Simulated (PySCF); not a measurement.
Worked example for `C[SiH](C)P(C)CCP` (C5H16P2Si): deprotonation at atom P8

Atom numbers as in the mapped SMILES `[CH3:1][SiH:2]([CH3:3])[P:4]([CH3:5])[CH2:6][CH2:7][PH2:8]`.

Computed at M06-2X/ma-def2-SVP // GFN2-xTB with PySCF (density fitting, grid level 3). Thermal corrections: GFN2-xTB frequencies, unscaled, ideal gas at 298.15 K and 1 bar, quasi-RRHO entropy.

Step: `C[SiH](C)P(C)CCP` → `C[SiH](C)P(C)CC[PH-]` + H⁺.

```jsonl
{"species": "C[SiH](C)P(C)CCP", "charge": "0", "multiplicity": "1", "E / Eh": "-1171.762994"}
{"species": "C[SiH](C)P(C)CC[PH-]", "charge": "-1", "multiplicity": "1", "E / Eh": "-1171.173015"}
```

Thermal terms, products less reactant: Δ(H − E) = -20.36 kJ/mol, Δ(G − E) = -51.66 kJ/mol (the bare proton has no electronic energy, H = 5/2 RT). 1 Eh = 2625.50 kJ/mol.

What are ΔE, ΔH and ΔG of this step?

ΔE = 0.589979 Eh = 1548.99 kJ/mol; ΔH = 1528.6 kJ/mol; ΔG = 1497.3 kJ/mol, all in the gas phase at 298.15 K and 1 bar. The digits show the arithmetic; the method itself can be off by 10 kJ/mol or more.

Note: ma-def2-SVP is a small basis, whose errors can reach tens of kJ/mol; C5 is not listed: the run failed or kept an imaginary mode, or the ion rearranged or equalled another.

Timing: 3 timed runs behind this (inputs of 23 to 24 atoms) needed 54 s to 5.6 min of wall time each, on one thread of Intel Xeon Platinum 8488C. The hosts were shared with other jobs.
